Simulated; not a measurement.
Reactions of `C[SiH](N)NC#N`.

Calculated with an electronic-structure code (gas phase, PBE0-D4/def2-TZVP geometries, no zero-point term in ΔE). CCSD(T)/CBS adds triple-zeta CCSD(T) − MP2 to the extrapolated MP2 energy (def2 sets, frozen cores). This one scheme is used for every species. Functionals use def2-TZVPP. For Se outer-core shells are correlated without core-valence functions, which leaves a few kJ/mol of doubt a bond. Scalar relativity is left out up to krypton. Each species was taken in one conformer, which may not be the lowest.

```
                                                           reaction  CCSD(T)/CBS(def2) (kJ/mol)
                     `C[SiH](N)NC#N` + HCl → `C[SiH](N)Cl` + `N#CN`                         -37
          `C[SiH](N)NC#N` + `[SiH3]S` → `N#CS[SiH3]` + `C[SiH](N)N`                           5
`C[SiH](N)NC#N` + `O[SiH2][SeH]` → `C[SiH](N)[SeH]` + `N#CN[SiH2]O`                           5
                      `C[SiH](N)NC#N` + H₂S → `C[SiH](N)S` + `N#CN`                           ?
            `C[SiH](N)NC#N` + `OC(O)O` → `N#COC(O)O` + `C[SiH](N)N`                          59
```

Q: Fill in the missing values. (Best estimate.)

A: the program gave: `C[SiH](N)NC#N` + H₂S → `C[SiH](N)S` + `N#CN`: +12.6 kJ/mol.

Largest T1 diagnostic: 0.014, for `N#CS[SiH3]`.

Wall times of runs on species here: PBE0-D4/def2-TZVP vibrational analysis (11 runs), 1.5 s to 1.8 min each. They ran on 2 to 4 threads of various AMD EPYC, Arm Neoverse and Intel Xeon processors (where recorded), plus one NVIDIA H100 GPU for one of the runs. Some shared hosts and GPUs; development build.
